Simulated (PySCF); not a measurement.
Heavy-atom effects in cis-Sn(NCMe)2Cl4 (CC#[N]->[Sn]([Cl])([Cl])([Cl])([Cl])<-[N]#CC, C4H6Cl4N2Sn)

Cartesian coordinates in Å; atom numbers follow the order of the lines, from 1:
```xyz
17

Sn   -1.4901    0.0413   -1.4832
N    -1.2618    0.0256    0.9542
C    -1.4357    0.0076    2.0929
C    -1.6605   -0.0143    3.5224
H    -2.7404   -0.0707    3.7219
H    -1.2576    0.9004    3.9798
H    -1.1663   -0.8895    3.9672
Cl   -1.1762    0.0594   -3.8210
N     0.9479    0.0454   -1.2797
C     2.0874    0.0058   -1.4440
C     3.5183   -0.0427   -1.6550
H     3.7284   -0.0697   -2.7339
H     3.9366   -0.9443   -1.1856
H     3.9930    0.8477   -1.2190
Cl   -3.8240    0.0164   -1.1396
Cl   -1.1297    2.3488   -1.0950
Cl   -1.0977   -2.2677   -1.1222
```

Level of theory for the GIAO shieldings: PBE0/pcSseg-1 (x2c-TZVPall-2c with s functions decontracted on Sn, pcSseg-1 with s functions decontracted on Cl), isolated molecule, finite nuclei, PBE0-D3(BJ)/def2-SVP geometry (PySCF 2.14.0).

Equivalent atoms are averaged.

Isotropic shieldings, SFX2C-1e:
```json
{"atoms": "Sn1", "σ (ppm)": "2936"}
{"atoms": "Cl8/Cl15", "σ (ppm)": "705.9"}
{"atoms": "Cl16/Cl17", "σ (ppm)": "629.3"}
{"atoms": "N2/N9", "σ (ppm)": "-5.8"}
{"atoms": "C3/C10", "σ (ppm)": "68.0"}
{"atoms": "C4/C11", "σ (ppm)": "183.0"}
{"atoms": "H5/H6/H7/H12/H13/H14", "σ (ppm)": "29.17"}
```

Task: Give the shieldings of the two-component calculation and the changes.

Result: 
```csv
atoms,place against the nearest atom past Zn,spin change,"σ, full (ppm)"
Sn1,itself,+1126,4062
Cl8/Cl15,bonded,+41.5,747.4
Cl16/Cl17,bonded,+40.9,670.2
N2/N9,bonded,+3.9,-1.9
C3/C10,2 bonds away,+0.7,68.6
C4/C11,3 bonds away,+0.5,183.5
H5/H6/H7/H12/H13/H14,4 bonds away,+0.02,29.19
```

Spin change: spin–orbit X2C less spin-free X2C; at a heavy nucleus it also holds the spin-dependent field terms, which shield all compounds of the element alike (a few ppm at F already). Among H and C the largest spin change is at C3/C10 (2 bonds away): shielded by 0.7 ppm, so its chemical shift falls against a spin-free estimate.

Task: How much does spin–orbit coupling lower the total energy, and what happens to the HOMO–LUMO gap?

Result: With screened-nuclear spin–orbit coupling the energy falls by 22.5 eV, nearly all of it in the cores of the heavy atoms; the gap stays at 5.75 eV.

Of two timed runs behind this (inputs of 17 atoms), the shorter took 5.2 min of wall time and the longer 16 min, on one thread of Arm Neoverse V2. The hosts were shared with other jobs.
